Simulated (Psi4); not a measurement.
Psi4 was given this input:
```
memory 2 GB

molecule mol {
0 2
C     0.685555    0.025060   -0.033260
O    -0.671254   -0.121865   -0.005443
H    -1.098199    0.739235   -0.058755
H     1.128206    0.974578    0.202513
H     1.226693   -0.889257    0.099351
}

set {
  basis pcseg-1
  reference uks
}

energy('pbe')
print_variables()
```

### Question
Estimate the dipole moment that PBE/pcseg-1 (Psi4) returns for this input.

### Answer
1.54 D

### Question
Give the nuclear repulsion energy at the level PBE/pcseg-1.

### Answer
35.3490 Eh

### Question
What <S^2> does PBE/pcseg-1 give?

### Answer
0.752

### Question
What number of basis functions does PBE/pcseg-1 give?

### Answer
43

The dipole moment and <S^2> belong to the state on which the SCF converged, which isn't shown to be the lowest.
